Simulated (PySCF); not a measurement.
## What settings do to a single point of [Ce(NH3)6]4+

The sound run of [Ce(NH3)6]4+ (singlet; a saddle point, relaxed within its symmetry) uses PySCF 2.14.0, RKS BP86, Ce lcecp-2-SVP with ECP46, N def2-SVP, H def2-SVP; non-relativistic Hamiltonian with scalar-relativistic core potentials where named; density fitting; no spin-orbit coupling, grid (50, 194), threshold 1e-8 Eh and 55 cycles, at the relaxed geometry:

```xyz
25

Ce    0.0000    0.0000    0.0000
N     0.0268    0.0310    2.5363
H     0.8447    0.5063    2.9876
H    -0.7809    0.5053    3.0066
H     0.0330   -0.9017    3.0145
N    -0.0268   -0.0310   -2.5363
H     0.7809   -0.5053   -3.0066
H    -0.8447   -0.5063   -2.9876
H    -0.0330    0.9017   -3.0145
N     2.5363   -0.0020    0.0059
H     2.9990   -0.4718    0.8207
H     3.0077   -0.4693   -0.8052
H     3.0014    0.9373    0.0084
N     0.0000    2.5360    0.0295
H     0.3800    2.9905    0.8941
H     0.5509    3.0146   -0.7230
H    -0.9349    3.0013   -0.0619
N    -2.5363    0.0020   -0.0059
H    -3.0077    0.4693    0.8052
H    -2.9990    0.4718   -0.8207
H    -3.0014   -0.9373   -0.0084
N     0.0000   -2.5360   -0.0295
H    -0.5509   -3.0146    0.7230
H    -0.3800   -2.9905   -0.8941
H     0.9349   -3.0013    0.0619
```

There Ce1 has a Mulliken charge of 1.56 e and the dipole about the centre of mass is 0.00 D. Each run below changes one thing and starts from free metal ions and neutral atoms unless it says otherwise; with 55 cycles, smearing, a level shift and second-order steps follow where DIIS fails, and their cycles count. Energy shifts count from the sound run. On f atoms grids over 110 angular points are at least (60, 302).

```
                change    outcome  cycles  energy shift (eV)  largest force component (eV/Å)  charge on Ce1 (e)  dipole about the centre of mass (D)
all coordinates × 1.05  converged      10               1.19                            1.54               1.53                                 0.00
```

(1) One further run converged with energy shift (eV) 0.0086, largest force component (eV/Å) 0.01, charge on Ce1 (e) 1.55, dipole about the centre of mass (D) 0.00. Which change was it?
A. grid (40, 110)
B. start from the bare core Hamiltonian, limit 81 cycles
C. cycle limit 8

(2) And the other changes listed?

Forces carry noise of the integration grid, about 0.01 to 0.03 eV/Å.

Answers

(1) A.

(2) 
| change | outcome | cycles | energy shift (eV) | largest force component (eV/Å) | charge on Ce1 (e) | dipole about the centre of mass (D) |
| --- | --- | --- | --- | --- | --- | --- |
| cycle limit 8 | not converged | 8 | – | – | – | – |
| start from the bare core Hamiltonian, limit 81 cycles | converged | 15 | 0.0000 | 0.01 | 1.56 | 0.00 |

Cost: 6 timed runs behind this (inputs of 25 atoms; 1 unconverged or failed) lasted 7.7 s to 2.5 min of wall time each (median 16 s), on 4 threads of Arm Neoverse V1. The hosts were shared, so the times are rough.
